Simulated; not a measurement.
Question: Numerical settings for neutral plutonium, [Rn] 5f6 7s2. All-electron calculation, scalar-relativistic Kohn-Sham, PBE, spin-unpolarised, spherical densities, finite nucleus; Fermi nuclear charge, rms radius 5.8948 fm. Program: a radial shooting solver on a logarithmic mesh with Libxc functionals. The defaults (mesh step 0.008 in ln r, mesh end at 40 bohr or more with all orbitals vanishing there, Anderson mixing 0.5 over 9 steps, residual threshold near 1e-9 with the energy settled to 1e-9 hartree or 1e-11 of itself, here a cap of 52 iterations) give E = -29549.157 hartree and 5f at -1.989 eV in 16 iterations. Run on one thread of a shared host, so times are rough (Intel(R) Xeon(R) Platinum 8488C): 0.32 s of CPU time, 0.33 s wall, 16 iterations on 2440 mesh points. One setting is changed at a time: mesh step in ln r 0.08; mesh step in ln r 0.03; mesh step in ln r 0.02; residual threshold 0.001; residual threshold 1e-16; mixing 0.05; linear mixing, mixing 1; linear mixing, mixing 0.05; mixing history 20; iteration cap 8. Which runs fail to converge, and which converge to a wrong energy?

Answer: Not converged within the cap: mesh step in ln r 0.08; residual threshold 1e-16; linear mixing, mixing 1; linear mixing, mixing 0.05; iteration cap 8. No run marked as converged misses the energy by more than 1 mhartree.
